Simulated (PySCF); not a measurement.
PySCF input (HF/def2-TZVPD):

```python
from pyscf import gto, scf, dft

mol = gto.M(
    atom='''
    Si   -0.00000000   -0.00000000   -0.10099473
    H     0.00000000    0.00000000    1.41392619
    ''',
    basis='def2-tzvpd',
    charge=1,
    spin=0,
    verbose=4,
)

mf = scf.RHF(mol).density_fit(auxbasis='def2-universal-jkfit')
mf.conv_tol = 1e-9
mf.max_cycle = 100
mf.max_memory = 1500
mf.kernel()
if not mf.converged:
    mf = mf.newton()
    mf.kernel(mf.make_rdm1())
mf.analyze()
```

End of the output:

```
Extra cycle  E= -289.159251675074  delta_E= -3.98e-13  |g|= 2.1e-07  |ddm|= 3.45e-06
converged SCF energy = -289.159251675074
**** SCF Summaries ****
Total Energy =                        -289.159251675073847
Nuclear Repulsion Energy =               4.890341703697644
One-electron Energy =                 -406.014967078328709
Two-electron Energy =                  111.965373699557219
Two-electron Coulomb Energy =          132.382722387574574
DFT Exchange-Correlation Energy =      -20.417348688017356
HOMO-LUMO gap [eV] =                    11.085012589906134
**** MO energy ****
MO #1   energy= -69.160626068279   occ= 2
MO #2   energy= -6.50079964812865  occ= 2
MO #3   energy= -4.59959478370624  occ= 2
MO #4   energy= -4.59959478370617  occ= 2
MO #5   energy= -4.59832717201463  occ= 2
MO #6   energy= -0.920672368054404 occ= 2
MO #7   energy= -0.66249506692724  occ= 2
MO #8   energy= -0.255128364556446 occ= 0
MO #9   energy= -0.255128364556437 occ= 0
MO #10  energy= -0.0970307649831046 occ= 0
MO #11  energy= -0.0760601864485135 occ= 0
MO #12  energy= -0.0308700905935042 occ= 0
MO #13  energy= -0.0308700905934939 occ= 0
MO #14  energy= -0.0301628316497452 occ= 0
MO #15  energy= -0.0301628316497342 occ= 0
MO #16  energy= -0.00371889743559706 occ= 0
MO #17  energy= 0.0698767425133777 occ= 0
MO #18  energy= 0.0821658396786227 occ= 0
MO #19  energy= 0.0821658396786269 occ= 0
MO #20  energy= 0.138509379641605  occ= 0
MO #21  energy= 0.138509379641619  occ= 0
MO #22  energy= 0.209049577138138  occ= 0
MO #23  energy= 0.209049577138144  occ= 0
MO #24  energy= 0.210091269787879  occ= 0
MO #25  energy= 0.240169338761472  occ= 0
MO #26  energy= 0.240169338761477  occ= 0
MO #27  energy= 0.264975761495849  occ= 0
MO #28  energy= 0.373161929148356  occ= 0
MO #29  energy= 0.516698744845787  occ= 0
MO #30  energy= 0.897783112733933  occ= 0
MO #31  energy= 0.897783112733943  occ= 0
MO #32  energy= 0.914250695927876  occ= 0
MO #33  energy= 0.914250695927878  occ= 0
MO #34  energy= 0.941151135725518  occ= 0
MO #35  energy= 0.941151135725527  occ= 0
MO #36  energy= 0.976085202735498  occ= 0
MO #37  energy= 0.976085202735502  occ= 0
MO #38  energy= 1.01982692361637   occ= 0
MO #39  energy= 1.02468049729758   occ= 0
MO #40  energy= 1.02468049729759   occ= 0
MO #41  energy= 1.14231458511564   occ= 0
MO #42  energy= 1.15824414709892   occ= 0
MO #43  energy= 1.15824414709893   occ= 0
MO #44  energy= 1.42943571316894   occ= 0
MO #45  energy= 1.89272215565723   occ= 0
MO #46  energy= 1.89272215565724   occ= 0
MO #47  energy= 2.40823290218041   occ= 0
MO #48  energy= 2.85268578727979   occ= 0
MO #49  energy= 6.23330261835566   occ= 0
MO #50  energy= 6.2333026183557    occ= 0
MO #51  energy= 6.46109753101578   occ= 0
MO #52  energy= 9.83703458163077   occ= 0
 ** Mulliken pop on meta-lowdin orthogonal AOs  **
 ** Mulliken pop  **
pop of  0 Si 1s           2.00000
pop of  0 Si 2s           1.99994
pop of  0 Si 3s           1.81972
pop of  0 Si 4s           0.00829
pop of  0 Si 5s           0.00005
pop of  0 Si 6s           0.00008
pop of  0 Si 2px          1.99998
pop of  0 Si 2py          1.99998
pop of  0 Si 2pz          1.99999
pop of  0 Si 3px          0.00001
pop of  0 Si 3py          0.00001
pop of  0 Si 3pz          1.07843
pop of  0 Si 4px          0.00000
pop of  0 Si 4py          0.00000
pop of  0 Si 4pz          0.01883
pop of  0 Si 5px          0.00000
pop of  0 Si 5py          0.00000
pop of  0 Si 5pz          0.00002
pop of  0 Si 6px          0.00000
pop of  0 Si 6py          0.00000
pop of  0 Si 6pz          0.00001
pop of  0 Si 3dxy         0.00000
pop of  0 Si 3dyz         0.00000
pop of  0 Si 3dz^2        0.02320
pop of  0 Si 3dxz         0.00000
pop of  0 Si 3dx2-y2      0.00000
pop of  0 Si 4dxy         0.00000
pop of  0 Si 4dyz         0.00000
pop of  0 Si 4dz^2        0.00111
pop of  0 Si 4dxz         0.00000
pop of  0 Si 4dx2-y2      0.00000
pop of  0 Si 5dxy         0.00000
pop of  0 Si 5dyz         0.00000
pop of  0 Si 5dz^2        0.00010
pop of  0 Si 5dxz         0.00000
pop of  0 Si 5dx2-y2      0.00000
pop of  0 Si 4f-3         0.00000
pop of  0 Si 4f-2         0.00000
pop of  0 Si 4f-1         0.00000
pop of  0 Si 4f+0         0.00040
pop of  0 Si 4f+1         0.00000
pop of  0 Si 4f+2         0.00000
pop of  0 Si 4f+3         0.00000
pop of  1 H 1s            1.03107
pop of  1 H 2s            0.00905
pop of  1 H 3s            0.00089
pop of  1 H 2px           0.00000
pop of  1 H 2py           0.00000
pop of  1 H 2pz           0.00819
pop of  1 H 3px           0.00000
pop of  1 H 3py           0.00000
pop of  1 H 3pz           0.00062
 ** Mulliken atomic charges  **
charge of    0Si =      1.04982
charge of    1H =     -0.04982

WARN: System has nonzero charge 1; the dipole moment is origin-dependent.
Location of origin: [0. 0. 0.]

Dipole moment(X, Y, Z, Debye): -0.00000,  0.00000,  0.29917
```
